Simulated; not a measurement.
Task: The mean radii <r> (bohr) of the occupied orbitals of an atom or ion are listed with their occupations. All-electron calculation, scalar-relativistic Kohn-Sham, BLYP, spin-unpolarised, spherical densities, finite nucleus; Fermi nuclear charge, rms radius of each element as measured or else 0.836 A^(1/3) + 0.57 fm. Program: a radial shooting solver on a logarithmic mesh with Libxc functionals.

orbital  occ.      <r>
1s          2  0.01366
2s          2  0.05733
2p          6  0.05340
3s          2   0.1479
3p          6   0.1521
3d         10   0.1383
4s          2   0.3203
4p          6   0.3450
4d         10   0.3580
4f         14   0.3546
5s          2   0.6672
5p          6   0.7512
5d         10   0.8835
6s          2    1.470
6p          6    1.810
5f          3    1.470
7s          2    3.867
7p          1    5.637

Name the element and its charge.

Result: Z = 92, uranium, charge 0: U in [Rn] 5f3 7s2 7p1. The 1s radius gives Z: for a bare nucleus <r> = (2 gamma + 1)/(2Z) with gamma = sqrt(1 - (Z/c)^2), 0.01349 bohr for Z = 92, and screening makes it slightly larger (0.01366 here). The occupations add up to 92, and the charge is Z minus that.

The calculation behind this took 0.23 s of wall time on one thread (processor not recorded).
